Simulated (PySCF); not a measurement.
Point groups of optimised structures. Method: PBE0/pcSseg-1 in PySCF (dipole) on a GFN2-xTB geometry, gas phase. The symmetry is that of the one conformer found, every atom within 0.08 Å of its image; none is proved a minimum here.

(1) Point group, rotor type and polarity of `[N:1]#[C:2][CH2:3][Si@@H:4]([Cl:5])[CH2:6][CH2:7][SiH3:8]` with C2–C3–Si4–Cl5 -72°, C3–Si4–C6–C7 -174°, Si4–C6–C7–Si8 179°?

(2) Point group, rotor type and polarity of `[CH:1]#[C:2][Si@@H:3]1[O:4][SiH2:5][N:6]([CH3:7])[Si@@H:8]1[SiH3:9]` with C2–Si3–O4–Si5 -119°, Si3–O4–Si5–N6 -3°, O4–Si5–N6–C7 -179°, Si5–N6–Si8–Si9 115°?

(3) What symmetry has `[OH:1][c:2]1[cH:3][cH:4][cH:5][c:6]([Cl:7])[cH:8]1` with H–O1–C2–C3 180° (3-chlorophenol)?

(4) `[CH3:1][O:2][C:3](=[O:4])[C:5]([F:6])=[C:7]([F:8])[F:9]` with C1–O2–C3–O4 0°, O2–C3–C5–F6 0°, H–C1–O2–C3 60° (nearest H): symmetry, top, dipole?

Answers

(1) C1; asymmetric top; symmetry number 1; this conformer is chiral (no improper operation); dipole 4.14 D; A, B, C = 1478, 605.0, 496.8 MHz.

(2) C1; asymmetric top; symmetry number 1; this conformer is chiral (no improper operation); dipole 1.27 D; A, B, C = 964.5, 795.9, 507.5 MHz.

(3) Cs; asymmetric top; symmetry number 1; 2 operations, which sort the 13 atoms into 13 sets; dipole 0.98 D, in the ab plane, which is the mirror; A, B, C = 3473, 1208, 896.3 MHz; heavy atoms equivalent by symmetry: none.

(4) Cs; asymmetric top; symmetry number 1; 2 operations, which sort the 12 atoms into 11 sets; dipole 1.76 D, in the ab plane, which is the mirror.

Timing: 4 timed runs behind this (PBE0/pcSseg-1 NMR shielding; inputs of 12 to 20 atoms) took 16 s to 1.7 min of wall time each, on one thread of Arm Neoverse N1 or Arm Neoverse V1 (where recorded). Some hosts were shared with other jobs, which can slow a run.
